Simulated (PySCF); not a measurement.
## Structure elucidation problem

The spectra below were simulated for a compound C2H6Zn.

¹H NMR (400 MHz, computed): δ -0.49 (s, 6H).

¹³C{¹H} NMR (computed): δ -14.3 (CH3, 2C).

One conformer, isolated molecule, equivalent nuclei averaged, relativity neglected. Geometry from PBE0-D3(BJ)/def2-SVP; shieldings: GIAO PBE0/pcSseg-1; J: B3LYP/pcJ-1 (pcSseg-1 on Zn); PySCF.

References, each an isolated molecule treated in the same way: ¹H, ¹³C against TMS.

Deduce the structure.

Results:


1. 1 carbon signal for 2 carbons: some carbons are equivalent by symmetry or fast rotation.
2. Carbon types of the structure: 2 × CH3, which accounts for all hydrogens.
3. δC -14.3: methyl carbon bonded to Zn.
4. δH -0.49: hydrogen on a methyl carbon bonded to Zn.

Structure: dimethylzinc (SMILES [CH3][Zn][CH3]).

Shifts are as computed. Against solution values, carbons near 30 ppm lie about +2 ppm off and those near 130 ppm about +5 ppm. Of 1211 compounds with measured shifts, 218 miss one by over three times the rms of a fit or turn the order of signals round; such compounds aren't used in these exercises.

Time and hardware: of two timed runs behind this (inputs of 9 atoms), the shorter needed 6.7 s of wall time and the longer 20 s, on one thread of Arm Neoverse V1. Among them: PBE0/pcSseg-1 NMR shielding, 6.7 s. The hosts were shared with other jobs.
